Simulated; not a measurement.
Species: Ru2+. Configuration: [Kr] 4d6.

All-electron calculation, scalar-relativistic Kohn-Sham, r2SCAN, spin-polarised, spherical densities, finite nucleus; open shells are filled with parallel spins first (spin-orbit coupling, left out, can overturn this in heavy ions); meta-GGA in the generalised Kohn-Sham scheme; Fermi nuclear charge, rms radius 4.4809 fm. Program: a radial shooting solver on a logarithmic mesh with Libxc functionals.

Energy parts (eV):
part                       energy
total                 -123281.601
kinetic                127488.392
electron-nucleus      -296557.760
Hartree                 49419.176
exchange-correlation    -3631.410

Orbitals (lengths in bohr, moments of r in powers of bohr; r(90%) holds 90 % of the orbital's charge):
orbital,occ.,eigenvalue (eV),r(90%)
1s down,1,-22003.16,0.0599
1s up,1,-22003.14,0.0599
2s up,1,-3194.060,0.225
2s down,1,-3193.201,0.225
2p up,3,-2859.967,0.207
2p down,3,-2859.344,0.207
3s up,1,-584.5390,0.592
3s down,1,-584.3107,0.592
3p up,3,-473.8256,0.606
3p down,3,-473.5074,0.606
3d up,5,-296.2855,0.611
3d down,5,-295.6246,0.610
4s up,1,-100.0082,1.49
4s down,1,-96.4633,1.48
4p up,3,-69.2755,1.66
4p down,3,-65.4348,1.66
4d up,5,-25.6491,2.35
4d down,1,-21.6871,2.45

The highest occupied level is 4d down at -21.687 eV. Spin moment in Bohr magnetons: 4. The electron density at the nucleus is 1.124e+05 e/bohr^3 (large components only). Summed over all electrons, <r^2> = 30.70 bohr^2, which gives a Langevin (diamagnetic) susceptibility term of -24.3 x 10^-6 cm^3/mol. The spin density at the nucleus is -4.112 e/bohr^3 (1s 0.017, 2s -1.721, 3s 1.499, 4s -3.907). The density falls to 0.001 e/bohr^3 at r = 3.45 bohr. For comparison, the ionisation energy in NIST's Atomic Spectra Database is 28.470 eV (semi-empirical). In exact Kohn-Sham theory the highest level is minus the ionisation energy, but local and semilocal functionals leave it too shallow, through self-interaction and a potential that decays too fast; potentials with the right tail come closer.

Cost: the calculation behind this needed 0.23 s of wall time on one thread (processor not recorded).
